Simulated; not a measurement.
Species: Tc XLI. Configuration: [He] 2s1.

All-electron calculation, Dirac Kohn-Sham, PBE, spin-unpolarised, spherical densities, finite nucleus; Fermi nuclear charge, rms radius 4.4112 fm. Program: a radial shooting solver on a logarithmic mesh with Libxc functionals.

Energy parts (eV):
part                       energy
total                  -56854.982
kinetic                 59926.640
electron-nucleus      -118024.605
Hartree                  2092.471
exchange-correlation     -849.488

Orbitals (lengths in bohr, moments of r in powers of bohr; <r^-3> diverges for s and p1/2):
orbital  occ.  eigenvalue (eV)  <r^-3>  <1/r>  small-component weight
1s1/2       2        -24531.06       -  44.90                2.48e-02
2s1/2       1        -5931.355       -  11.08                5.95e-03
2p1/2       0        -5845.584       -  11.01                5.89e-03
2p3/2       0        -5700.164    3140  10.46                5.73e-03
3s1/2       0        -2573.612       -  4.815                2.58e-03

The highest occupied level is 2s1/2 at -5931.4 eV. The density falls to 0.001 e/bohr^3 at r = 0.45 bohr. For comparison, the ionisation energy in NIST's Atomic Spectra Database is 6008.4 eV (theoretical). In exact Kohn-Sham theory the highest level is minus the ionisation energy, but local and semilocal functionals leave it too shallow, through self-interaction and a potential that decays too fast; potentials with the right tail come closer.

Beside tabulated values, note that spin-unpolarised runs miss the spin-polarisation part of the exchange energy of open shells.

Cost: the run behind this took 0.03 s on one thread (processor not recorded).
